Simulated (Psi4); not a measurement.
Someone meant to run WB97X/def2-SV(P) in Psi4 on C4H9 (SMILES C[C-](C)C), charge -1, singlet, geometry from GFN2-xTB (a gas-phase anion, which may not be bound at this level).

Psi4 was given this input:
```
memory 2 GB

molecule {
-1 1
  C     0.00366132   -0.00257993    0.50987381
  C     0.00604899    1.42125247   -0.05700883
  H    -0.00171725    1.48743097   -1.17683124
  H    -0.87186003    1.98005613    0.29102195
  H     0.89392380    1.97203055    0.27830152
  C     1.22682796   -0.71573222   -0.07658806
  H     1.27104904   -0.74055799   -1.19724426
  H     2.15487708   -0.23527963    0.25807796
  H     1.26497933   -1.76050060    0.25675066
  C    -1.23425894   -0.70454644   -0.05885878
  H    -1.29484415   -0.72889586   -1.17875997
  H    -1.27709886   -1.74894672    0.27506338
  H    -2.15298495   -0.21570016    0.28911112
}

set basis def2-sv(p)
set maxiter 4

energy('wb97x')
print_variables()
```

It wrote (shortened):

```
     A         74      74
   -------------------------
    Total      74      74
   -------------------------

  ==> Iterations <==

                           Total Energy        Delta E     RMS |[F,P]|

   @DF-RKS iter SAD:  -156.86743062506713   -1.56867e+02   0.00000e+00
   @DF-RKS iter   1:  -157.18492679718310   -3.17496e-01   1.09731e-02 ADIIS/DIIS
   @DF-RKS iter   2:  -157.31117854477915   -1.26252e-01   9.52326e-03 ADIIS/DIIS
   @DF-RKS iter   3:  -157.58059040509994   -2.69412e-01   7.49008e-04 ADIIS/DIIS
   @DF-RKS iter   4:  -157.58214530064254   -1.55490e-03   3.75489e-04 ADIIS/DIIS

PsiException: Could not converge SCF iterations in 4 iterations.

  Failed to converge.

Traceback (most recent call last):
  File "psi4", line 375, in <module>
  File "<string>", line 34, in <module>
  File "site-packages/psi4/driver/driver.py", line 533, in energy
  File "site-packages/psi4/driver/procrouting/proc.py", line 2760, in run_scf
  File "site-packages/psi4/driver/procrouting/proc.py", line 2047, in scf_helper
  File "site-packages/psi4/driver/procrouting/scf_proc/scf_iterator.py", line 93, in scf_compute_energy
  File "site-packages/psi4/driver/procrouting/scf_proc/scf_iterator.py", line 86, in scf_compute_energy
  File "site-packages/psi4/driver/procrouting/scf_proc/scf_iterator.py", line 609, in scf_iterate

psi4.driver.p4util.exceptions.SCFConvergenceError: Could not converge SCF iterations in 4 iterations.

Printing out the relevant lines from the Psithon --> Python processed input file:
      H    -2.15298495   -0.21570016    0.28911112
    """)
    core.IO.set_default_namespace("")
    core.set_global_option("BASIS", "def2-sv(p)")
    core.set_global_option("MAXITER", 4)
--> energy('wb97x')
    print_variables()

!-----------------------------------------------------!
!                                                     !
!  Could not converge SCF iterations in 4 iterations. !
!                                                     !
!-----------------------------------------------------!
```

Diagnose this run.

maxiter is too small. The run doesn't converge: `Could not converge SCF iterations in 4 iterations.`. Mend: leave the default.
```diff
 set basis def2-sv(p)
-set maxiter 4
```
The mended run converges to -157.58260 Eh.
